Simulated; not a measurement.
Cost and result up the ladder for GaMe3 (C₃H₉Ga) (13 atoms). Total charge 0; singlet. Geometry: PBE0-D4/def2-SVP.

```
atom    x (Å)    y (Å)    z (Å)
  C1   0.6362  -1.0313  -1.5590
  C2  -1.7966  -0.3438   0.7461
  C3   1.1639   1.3689   0.8186
 Ga4   0.0025  -0.0056   0.0052
  H5   1.6687  -0.7871  -1.8494
  H6  -0.0195  -0.8394  -2.4251
  H7   0.5776  -2.1137  -1.3572
  H8  -2.4158   0.5651   0.6594
  H9  -1.7320  -0.5753   1.8223
 H10  -2.3246  -1.1677   0.2440
 H11   0.7163   1.8472   1.7021
 H12   1.3928   2.1551   0.0795
 H13   2.1305   0.9277   1.1137
```

The program on 2 threads of Intel Xeon Platinum 8488C on a shared host. Times are rough, and most runs start from the orbitals of an earlier one. ωB97M-V/def2-TZVP serves as the yardstick here, not as an exact answer. Differences are given only for rows in sets of like size (and for xTB, whose basis is part of the method), since another set adds its own error. Binding counts from free atoms at the same level (C triplet, Ga doublet, H doublet; other spins of the atoms weren't run), without zero-point energy or a counterpoise term.

Correlated methods freeze 12 core orbitals; core or outer-core shells of Ga are correlated, in sets that lack core-valence functions. The rows differ in basis, and correlated rows in double-zeta sets carry the largest basis error.

Correlated methods converge slowly with the basis, most of all in double-zeta sets.

| level | functions | binding energy per atom (eV) | difference from ωB97M-V/def2-TZVP (eV) |
| --- | --- | --- | --- |
| PBE-D4/def2-TZVP (with forces) | 195 | 3.71 | 0.03 |
| PBE-D4/def2-SVP | 119 | 3.73 | – |
| r2SCAN-D4/def2-TZVP | 195 | 3.69 | 0.01 |
| ωB97M-V/def2-TZVP | 195 | 3.68 | 0.00 |
| PBE0-D4/def2-TZVP | 195 | 3.69 | 0.01 |
| MP2/def2-TZVP | 195 | 3.59 | -0.09 |
| B97M-V/def2-TZVP | 195 | 3.68 | 0.00 |
| CCSD(T)/def2-SVP | 119 | 3.54 | – |
| PBE0-D4/def2-SVP | 119 | 3.71 | – |

(1) Estimate how long each takes.

Results:

(1) PBE-D4/def2-SVP 1.4 s; PBE0-D4/def2-SVP 1.7 s; MP2/def2-TZVP 3 s; PBE-D4/def2-TZVP (with forces) 3.3 s; r2SCAN-D4/def2-TZVP 3.7 s; PBE0-D4/def2-TZVP 3.8 s; B97M-V/def2-TZVP 7.5 s; ωB97M-V/def2-TZVP 8.5 s; CCSD(T)/def2-SVP 12 s. On shared hardware such times vary by a factor of up to 3.
